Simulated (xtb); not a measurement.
xtb input (GFN2-xTB):

```bash
xtb mol.xyz --gfn 2 --sp --chrg 0 --uhf 2
```
mol.xyz:
```
3

Zn     0.08062821     0.01543107     0.04053830
H     -1.05266009    -1.14082203    -0.57371648
H     -1.36618618     0.67788989    -0.64243240
```

Output:

```
-----------------------------------------------------------
     |                   =====================                   |
     |                           x T B                           |
     |                   =====================                   |
     |                         S. Grimme                         |
     |          Mulliken Center for Theoretical Chemistry        |
     |                    University of Bonn                     |
      -----------------------------------------------------------

   xtb is free software: you can redistribute it and/or modify it under
   the terms of the GNU Lesser General Public License as published by
   the Free Software Foundation, either version 3 of the License, or
   (at your option) any later version.

   xtb is distributed in the hope that it will be useful,
   but WITHOUT ANY WARRANTY; without even the implied warranty of
   MERCHANTABILITY or FITNESS FOR A PARTICULAR PURPOSE.  See the
   GNU Lesser General Public License for more details.

   Cite this work as:
   * C. Bannwarth, E. Caldeweyher, S. Ehlert, A. Hansen, P. Pracht,
     J. Seibert, S. Spicher, S. Grimme, WIREs Comput. Mol. Sci., 2020, 11,
     e01493. DOI: 10.1002/wcms.1493

   for GFN2-xTB:
   * C. Bannwarth, S. Ehlert and S. Grimme., J. Chem. Theory Comput., 2019,
     15, 1652-1671. DOI: 10.1021/acs.jctc.8b01176
   for GFN1-xTB:
   * S. Grimme, C. Bannwarth, P. Shushkov, J. Chem. Theory Comput., 2017,
     13, 1989-2009. DOI: 10.1021/acs.jctc.7b00118
   for GFN0-xTB:
   * P. Pracht, E. Caldeweyher, S. Ehlert, S. Grimme, ChemRxiv, 2019, preprint.
     DOI: 10.26434/chemrxiv.8326202.v1
   for GFN-FF:
   * S. Spicher and S. Grimme, Angew. Chem. Int. Ed., 2020, 59, 15665-15673.
     DOI: 10.1002/anie.202004239

   for ALPB and GBSA implicit solvation:
   * S. Ehlert, M. Stahn, S. Spicher, S. Grimme, J. Chem. Theory Comput.,
     2021, 17, 4250-4261. DOI: 10.1021/acs.jctc.1c00471

   for ddCOSMO and CPCM-X implicit solvation:
   * M. Stahn, S. Ehlert, S. Grimme, J. Phys. Chem. A,
     2023, XX, XXXX-XXXX. DOI: 10.1021/acs.jpca.3c04382

   for DFT-D4:
   * E. Caldeweyher, C. Bannwarth and S. Grimme, J. Chem. Phys., 2017,
     147, 034112. DOI: 10.1063/1.4993215
   * E. Caldeweyher, S. Ehlert, A. Hansen, H. Neugebauer, S. Spicher,
     C. Bannwarth and S. Grimme, J. Chem. Phys., 2019, 150, 154122.
     DOI: 10.1063/1.5090222
   * E. Caldeweyher, J.-M. Mewes, S. Ehlert and S. Grimme, Phys. Chem. Chem. Phys.
     2020, 22, 8499-8512. DOI: 10.1039/D0CP00502A

   for sTDA-xTB:
   * S. Grimme and C. Bannwarth, J. Chem. Phys., 2016, 145, 054103.
     DOI: 10.1063/1.4959605

   in the mass-spec context:
   * V. Asgeirsson, C. Bauer and S. Grimme, Chem. Sci., 2017, 8, 4879.
     DOI: 10.1039/c7sc00601b
   * J. Koopman and S. Grimme, ACS Omega 2019, 4, 12, 15120-15133.
     DOI: 10.1021/acsomega.9b02011

   for metadynamics refer to:
   * S. Grimme, J. Chem. Theory Comput., 2019, 155, 2847-2862
     DOI: 10.1021/acs.jctc.9b00143

   for SPH calculations refer to:
   * S. Spicher and S. Grimme, J. Chem. Theory Comput., 2021, 17, 1701-1714
     DOI: 10.1021/acs.jctc.0c01306

   for ONIOM refer to:
   * C. Plett, A. Katbashev, S. Ehlert, S. Grimme, M. Bursch,
     Phys. Chem. Chem. Phys., 2023, 25, 17860-17868. DOI: 10.1039/D3CP02178E

   for DIPRO refer to:
   * J. Kohn, N. Gildemeister, S. Grimme, D. Fazzi, A. Hansen,
     J. Chem. Phys., 2023, just accepted.

   for PTB refer to:
   * S. Grimme, M. Mueller, A. Hansen, J. Chem. Phys., 2023, 158, 124111.
     DOI: 10.1063/5.0137838

   with help from (in alphabetical order)
   P. Atkinson, C. Bannwarth, F. Bohle, G. Brandenburg, E. Caldeweyher
   M. Checinski, S. Dohm, S. Ehlert, S. Ehrlich, I. Gerasimov, C. Hölzer
   A. Katbashev, J. Kohn, J. Koopman, C. Lavigne, S. Lehtola, F. März, M. Müller,
   F. Musil, H. Neugebauer, J. Pisarek, C. Plett, P. Pracht, F. Pultar,
   J. Seibert, P. Shushkov, S. Spicher, M. Stahn, M. Steiner, T. Strunk,
   J. Stückrath, T. Rose, and J. Unsleber

   ID    Z sym.   atoms
    1   30 Zn     1
    2    1 H      2, 3

           -------------------------------------------------
          |                Calculation Setup                |
           -------------------------------------------------

           -------------------------------------------------
          |                 G F N 2 - x T B                 |
           -------------------------------------------------

        Reference                      10.1021/acs.jctc.8b01176
      * Hamiltonian:
        H0-scaling (s, p, d)           1.850000    2.230000    2.230000
        zeta-weighting                 0.500000
      * Dispersion:
        s8                             2.700000
        a1                             0.520000
        a2                             5.000000
        s9                             5.000000
      * Repulsion:
        kExp                           1.500000    1.000000
        rExp                           1.000000
      * Coulomb:
        alpha                          2.000000
        third order                    shell-resolved
        anisotropic                    true
        a3                             3.000000
        a5                             4.000000
        cn-shift                       1.200000
        cn-exp                         4.000000
        max-rad                        5.000000

          ...................................................
          :                      SETUP                      :
          :.................................................:
          :  # basis functions                   6          :
          :  # atomic orbitals                   6          :
          :  # shells                            4          :
          :  # electrons                         4          :
          :  max. iterations                   250          :
          :  Hamiltonian                  GFN2-xTB          :
          :  restarted?                      false          :
          :  GBSA solvation                  false          :
          :  PC potential                    false          :
          :  electronic temp.          300.0000000     K    :
          :  accuracy                    1.0000000          :
          :  -> integral cutoff          0.2500000E+02      :
          :  -> integral neglect         0.1000000E-07      :
          :  -> SCF convergence          0.1000000E-05 Eh   :
          :  -> wf. convergence          0.1000000E-03 e    :
          :  Broyden damping             0.4000000          :
          :  net charge                          0          :
          :  unpaired electrons                  2          :
          ...................................................

 iter      E             dE          RMSdq      gap      omega  full diag
   1     -1.4023494 -0.140235E+01  0.182E+01    4.73       0.0  T
   2     -1.4173446 -0.149952E-01  0.104E+01    5.15       1.0  T
   3     -1.4174157 -0.711197E-04  0.435E-01    5.58       1.0  T
   4     -1.4178467 -0.430949E-03  0.292E-01    5.56       1.0  T
   5     -1.4179557 -0.109003E-03  0.152E-01    5.57       1.0  T
   6     -1.4180391 -0.834370E-04  0.404E-03    5.57      14.3  T
   7     -1.4180392 -0.600788E-07  0.699E-04    5.57      82.6  T
   8     -1.4180392 -0.777060E-09  0.102E-04    5.57     565.6  T

   *** convergence criteria satisfied after 8 iterations ***

         #    Occupation            Energy/Eh            Energy/eV
      -------------------------------------------------------------
         1        2.0000           -0.4720436             -12.8450
         2        1.0000           -0.3504671              -9.5367
         3        1.0000           -0.3094347              -8.4201 (HOMO)
         4                         -0.1048512              -2.8531 (LUMO)
         5                          0.0792267               2.1559
         6                          0.4937612              13.4359
      -------------------------------------------------------------
                  HL-Gap            0.2045836 Eh            5.5670 eV
             Fermi-level           -0.3091991 Eh           -8.4137 eV

 transition dipole moment (au) for excitation:           2           3
     X       Y       Z
  -0.0730   0.4234  -0.0160  total (au/Debye):    0.430   1.093
 dE (eV)             :    1.117
 oscillator strength :  0.71505E-02

 SCC (total)                   0 d,  0 h,  0 min,  0.001 sec
 SCC setup                      ...        0 min,  0.000 sec (  6.590%)
 Dispersion                     ...        0 min,  0.000 sec (  1.362%)
 classical contributions        ...        0 min,  0.000 sec (  1.058%)
 integral evaluation            ...        0 min,  0.000 sec (  7.381%)
 iterations                     ...        0 min,  0.001 sec ( 59.725%)
 molecular gradient             ...        0 min,  0.000 sec (  8.999%)
 printout                       ...        0 min,  0.000 sec ( 14.181%)

         :::::::::::::::::::::::::::::::::::::::::::::::::::::
         ::                     SUMMARY                     ::
         :::::::::::::::::::::::::::::::::::::::::::::::::::::
         :: total energy              -1.416752349528 Eh    ::
         :: gradient norm              0.020246740041 Eh/a0 ::
         :: HOMO-LUMO gap              5.567001845462 eV    ::
         ::.................................................::
         :: SCC energy                -1.418039176288 Eh    ::
         :: -> isotropic ES            0.018545580307 Eh    ::
         :: -> anisotropic ES          0.001220409180 Eh    ::
         :: -> anisotropic XC          0.001202002279 Eh    ::
         :: -> dispersion             -0.000542093399 Eh    ::
         :: repulsion energy           0.001286826760 Eh    ::
         :: add. restraining           0.000000000000 Eh    ::
         :: total charge              -0.000000000000 e     ::
         :::::::::::::::::::::::::::::::::::::::::::::::::::::

           -------------------------------------------------
          |                Property Printout                |
           -------------------------------------------------

    * Orbital Energies and Occupations

         #    Occupation            Energy/Eh            Energy/eV
      -------------------------------------------------------------
         1        2.0000           -0.4720436             -12.8450
         2        1.0000           -0.3504671              -9.5367
         3        1.0000           -0.3094347              -8.4201 (HOMO)
         4                         -0.1048512              -2.8531 (LUMO)
         5                          0.0792267               2.1559
         6                          0.4937612              13.4359
      -------------------------------------------------------------
                  HL-Gap            0.2045836 Eh            5.5670 eV
             Fermi-level           -0.3091991 Eh           -8.4137 eV

     #   Z          covCN         q      C6AA      α(0)
     1  30 Zn       1.441     0.131   123.833    21.738
     2   1 H        0.721    -0.066     4.734     3.447
     3   1 H        0.721    -0.066     4.734     3.447

 Mol. C6AA /au·bohr⁶  :        237.889845
 Mol. C8AA /au·bohr⁸  :      12804.991208
 Mol. α(0) /au        :         28.631941

Wiberg/Mayer (AO) data.
largest (>0.10) Wiberg bond orders for each atom

 ---------------------------------------------------------------------------
     #   Z sym  total        # sym  WBO       # sym  WBO       # sym  WBO
 ---------------------------------------------------------------------------
     1  30 Zn   1.146 --     2 H    0.573     3 H    0.573
     2   1 H    0.718 --     1 Zn   0.573     3 H    0.146
     3   1 H    0.718 --     1 Zn   0.573     2 H    0.146
 ---------------------------------------------------------------------------
Note: The following floating-point exceptions are signalling: IEEE_DENORMAL
normal termination of xtb

Topologies differ in total number of bonds
Writing topology from bond orders to xtbtopo.mol

molecular dipole:
                 x           y           z       tot (Debye)
 q only:        0.319       0.061       0.161
   full:        0.274       0.052       0.138       0.790
molecular quadrupole (traceless):
                xx          xy          yy          xz          yz          zz
 q only:       -0.401      -0.096       0.021      -0.518      -0.076       0.380
  q+dip:       -0.129      -0.021      -0.056      -0.207      -0.027       0.185
   full:       -1.529      -0.346      -0.043      -2.055      -0.296       1.572

           -------------------------------------------------
          | TOTAL ENERGY               -1.416752349528 Eh   |
          | GRADIENT NORM               0.020246740041 Eh/α |
          | HOMO-LUMO GAP               5.567001845462 eV   |
           -------------------------------------------------

------------------------------------------------------------------------
------------------------------------------------------------------------
 total:
 SCF:
```
